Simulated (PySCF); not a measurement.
HBrF₂OSi (SMILES O[Si](F)(F)Br), singlet, at a GFN2-xTB geometry, with bond 5-2 at 1.8 times its length.

Here is a job for PySCF.
```python
from pyscf import gto, scf, mcscf, mrpt
import numpy

mol = gto.M(
    atom='''
O     1.97333019    0.16169055   -0.10111551
Si    0.56308680   -0.40114586    0.37648420
F     0.36730525   -0.29039738    1.94675275
F     0.40962616   -1.95695985    0.10772477
Br   -2.17241467    1.59126806   -1.49203069
H     2.82002913   -0.15254392    0.20313458
''',
    basis='sto-3g',
    verbose=4,
)

mf = scf.RHF(mol)
mf.kernel()
mc = mcscf.CASCI(mf, 3, 4)
mc.fix_spin_(ss=0.0)
mc.kernel()
occ = numpy.linalg.eigvalsh(mc.fcisolver.make_rdm1(mc.ci, mc.ncas, mc.nelecas))[::-1]
ss = mc.fcisolver.spin_square(mc.ci, mc.ncas, mc.nelecas)[0]
print('natural occupations', occ.round(4), ' <S^2>', round(ss, 4))
e2 = mrpt.NEVPT(mc).kernel()
print('E(NEVPT2) = %.10f' % (mc.e_tot + e2))
```

### Question
What does this run give for the natural occupations of the active orbitals, SCF-reference HOMO energy, number of basis functions, SCF-reference Mulliken (on the basis functions themselves) charges in atom order, nuclear repulsion energy, total energy?

### Answer

```yaml
natural_occupations_of_the_active_orbitals: 2.00, 1.26, 0.74
SCF-reference HOMO energy: -4.85 eV
number_of_basis_functions: 43
SCF-reference Mulliken (on the basis functions themselves) charges in atom order: O1 -0.52, Si2 1.26, F3 -0.29, F4 -0.29, Br5 -0.39, H6 0.23
nuclear_repulsion_energy: 352.2668 Eh
total_energy: -3100.8290 Eh
```
